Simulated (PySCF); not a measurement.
Trends in electronic spectra. Method used: PySCF, TDDFT PBE0/def2-SVPD, vertical, gas phase, core orbitals frozen in the response. Geometries: PBE0-D3(BJ)/def2-SVP; one conformer of each isolated species. Triplets are in the Tamm–Dancoff approximation. Relativistic effects are left out although some hold elements past zinc.

Question: Rank by computed lowest singlet excitation energy, lowest first.
A. `CCCCC(N)=O`
B. `C1=C[Se]CCC1`
C. `O=Cc1ccc(C=O)o1`
D. `[H][Ti]([H])([O]C)[O]C`
E. `P[SiH](P)C1CC1`

Answer: C (3.46 eV), D (3.66 eV), B (4.54 eV), A (5.72 eV), E (6.14 eV).

```json
{"SMILES": "O=Cc1ccc(C=O)o1", "S1 (eV)": "3.46", "first f ≥ 0.01 (nm)": "271", "T1 (eV)": "2.73", "gap (eV)": "4.88", "LUMO (eV)": "-2.96", "S1 mainly": "H-1→L (89%)"}
{"SMILES": "[H][Ti]([H])([O]C)[O]C", "S1 (eV)": "3.66", "first f ≥ 0.01 (nm)": "273", "T1 (eV)": "3.21", "gap (eV)": "6.05", "LUMO (eV)": "-1.72", "S1 mainly": "H→L (95%)"}
{"SMILES": "C1=C[Se]CCC1", "S1 (eV)": "4.54", "first f ≥ 0.01 (nm)": "242", "T1 (eV)": "3.64", "gap (eV)": "5.83", "LUMO (eV)": "0.05", "S1 mainly": "H→L (67%)"}
{"SMILES": "CCCCC(N)=O", "S1 (eV)": "5.72", "first f ≥ 0.01 (nm)": "183", "T1 (eV)": "5.20", "gap (eV)": "7.91", "LUMO (eV)": "0.52", "S1 mainly": "H→L+1 (94%)"}
{"SMILES": "P[SiH](P)C1CC1", "S1 (eV)": "6.14", "first f ≥ 0.01 (nm)": "198", "T1 (eV)": "5.48", "gap (eV)": "7.39", "LUMO (eV)": "0.07", "S1 mainly": "H→L+1 (43%)"}
```

H and L stand for HOMO and LUMO.

- `O=Cc1ccc(C=O)o1`: Löwdin shares by element: HOMO carbon 65% or more (atoms not listed hold the other 35%); LUMO oxygen 29% or more, carbon 26% or more (atoms not listed hold the other 45%).
- `[H][Ti]([H])([O]C)[O]C`: for S1 the Löwdin share of titanium is 45% in HOMO and 83% in LUMO.
- `C1=C[Se]CCC1`: Löwdin shares by element: HOMO selenium 52%, carbon 38% or more; LUMO carbon 40% or more, selenium 36% (atoms not listed hold the other 25%).
- `CCCCC(N)=O`: S1 has the pattern of n→π* at C=O.
- `P[SiH](P)C1CC1`: Löwdin shares by element: HOMO phosphorus 57% or more, carbon 14% or more, silicon 12% (atoms not listed hold the other 17%); LUMO phosphorus 43%, silicon 15%, hydrogen 12% or more (atoms not listed hold the other 30%).

Time and hardware: 5 timed runs behind this (TDDFT PBE0/def2-SVPD; inputs of 13 to 18 atoms) took 66 s to 8.4 min of wall time each (median 2.3 min), on one thread of various Arm Neoverse and Intel Xeon processors (where recorded). Some hosts were shared, so the times are rough.
